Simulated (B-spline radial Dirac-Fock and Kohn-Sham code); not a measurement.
These are calculated numbers from a B-spline atomic structure program; the model is relativistic Hartree-Fock (Dirac-Fock) wave functions, averaged over the configuration.

Q: This computed X-ray form factor belongs to an atom or ion in its tabulated ground configuration. Which?

```
sin θ/λ (Å⁻¹)      f₀
          0.1  27.956
         0.12  27.936
         0.19  27.840
         0.24  27.745
          0.3  27.603
         0.38  27.367
         0.47  27.039
         0.73  25.756
         1.42  20.685
```

A: Tl⁵³⁺, with 28 electrons in [Ar] 3d10. f₀ tends to the number of electrons as s goes to zero, which the first rows give only roughly, and the rate of fall reflects the nuclear charge, 81.

Q: This computed X-ray form factor belongs to an atom or ion in its tabulated ground configuration. Which?

```csv
sin θ/λ (Å⁻¹),f₀
0.2,24.937
0.25,24.367
0.6,18.399
1,11.629
1.1,10.394
1.4,7.815
3,3.702
4,2.329
6,1.291
```

A: Zr¹⁴⁺, with 26 electrons in [Ar] 3d8. f₀ tends to the number of electrons as s goes to zero, which the first rows give only roughly, and the rate of fall reflects the nuclear charge, 40.

Q: This computed X-ray form factor belongs to an atom or ion in its tabulated ground configuration. Which?

| sin θ/λ (Å⁻¹) | f₀ |
| --- | --- |
| 0.06 | 14.996 |
| 0.16 | 14.972 |
| 0.45 | 14.784 |
| 0.98 | 14.024 |
| 1.26 | 13.449 |
| 2.11 | 11.333 |
| 2.72 | 9.803 |
| 4.54 | 6.629 |
| 7.57 | 4.100 |

A: Th⁷⁵⁺, with 15 electrons in [Ne] 3s2 3p3. f₀ tends to the number of electrons as s goes to zero, which the first rows give only roughly, and the rate of fall reflects the nuclear charge, 90.

Q: This computed X-ray form factor belongs to an atom or ion in its tabulated ground configuration. Which?

| sin θ/λ (Å⁻¹) | f₀ |
| --- | --- |
| 0.1 | 3.998 |
| 0.2 | 3.991 |
| 0.45 | 3.955 |
| 0.7 | 3.892 |
| 0.9 | 3.825 |
| 1.1 | 3.743 |
| 1.4 | 3.598 |
| 2.5 | 2.944 |
| 5 | 1.787 |

A: I⁴⁹⁺, with 4 electrons in [He] 2s2. f₀ tends to the number of electrons as s goes to zero, which the first rows give only roughly, and the rate of fall reflects the nuclear charge, 53.

Q: This computed X-ray form factor belongs to an atom or ion in its tabulated ground configuration. Which?

```csv
sin θ/λ (Å⁻¹),f₀
0.25,68.259
0.3,67.117
0.35,65.815
0.8,50.417
1,43.668
1.1,40.642
2,23.002
2.5,17.874
5,8.872
```

A: Hs³⁷⁺, with 71 electrons in [Xe] 4f14 5d3. f₀ tends to the number of electrons as s goes to zero, which the first rows give only roughly, and the rate of fall reflects the nuclear charge, 108.
